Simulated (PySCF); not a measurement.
Species: [Pt(C2H4)Cl3]-, C2H4Cl3Pt (charge -1 and singlet state).
Cartesian coordinates in Å at the PBE0-D3(BJ)/def2-SVP level; atoms count from 1:
```xyz
10
C2H4Cl3Pt angstrom
Pt    -1.020    0.003    0.010
C      0.966   -0.023    0.694
C      0.952   -0.011   -0.712
H      1.150    0.904    1.244
H      1.131   -0.963    1.230
H      1.108   -0.942   -1.265
H      1.127    0.926   -1.249
Cl    -0.943    2.342    0.033
Cl    -3.354    0.026    0.033
Cl    -0.992   -2.338   -0.014
```

Level of theory: PBE0-D3(BJ)/def2-SVP geometry optimisation, gas phase, def2 core potentials past Kr in PySCF.

(1) Which atoms are bound to Pt1, and at what distances?

(2) List the angles at Pt1.

(3) Describe the arrangement about Pt1 in numbers.

(4) What are the other bond lengths?

(5) Give some angles away from the centre.

(6) What are the rotational constants (commonest isotopes, rigid rotor)?

Results:

(1) 5 atoms: C3 2.100 Å, C2 2.100 Å, Cl9 2.334 Å, Cl10 2.341 Å, Cl8 2.341 Å. The nearest atom not counted as bound is H4, at 2.65 Å (others tie with it).

(2) 
| angle | degrees | distance of the outer atoms (Å) |
| --- | --- | --- |
| Cl8–Pt1–Cl10 | 177.4 | 4.68 |
| C3–Pt1–Cl9 | 160.5 | 4.37 |
| C2–Pt1–Cl9 | 160.4 | 4.37 |
| Cl8–Pt1–Cl9 | 91.3 | 3.34 |
| Cl9–Pt1–Cl10 | 91.3 | 3.34 |
| C2–Pt1–Cl10 | 88.8 | 3.11 |
| C3–Pt1–Cl8 | 88.8 | 3.11 |
| C3–Pt1–Cl10 | 88.8 | 3.11 |
| C2–Pt1–Cl8 | 88.7 | 3.11 |
| C2–Pt1–C3 | 39.1 | 1.41 |

(3) τ5 = (β − α)/60° = 0.28 from the two widest angles, 177.4° and 160.5° (0 for a square pyramid, 1 for a trigonal bipyramid). Some of the bound atoms are bonded to each other.

(4) C2–C3 1.406 Å; C2–H4 and 3 like bonds 1.094 Å.

(5) Pt1–C2–C3 70.4°.

(6) A = 1579, B = 1249, C = 734.1 MHz: an asymmetric top.

Point group: C2v (tolerance 0.08 Å). Charge -1, singlet. The geometry's basis has no diffuse functions, a weakness for an anion. No frequency check.

The PBE0-D3(BJ)/def2-SVP geometry optimisation behind this (10 atoms in its input) took 60 s (wall time) on one thread of AMD EPYC 9B45, with a peak memory of 0.56 GiB. The host was shared with other jobs.
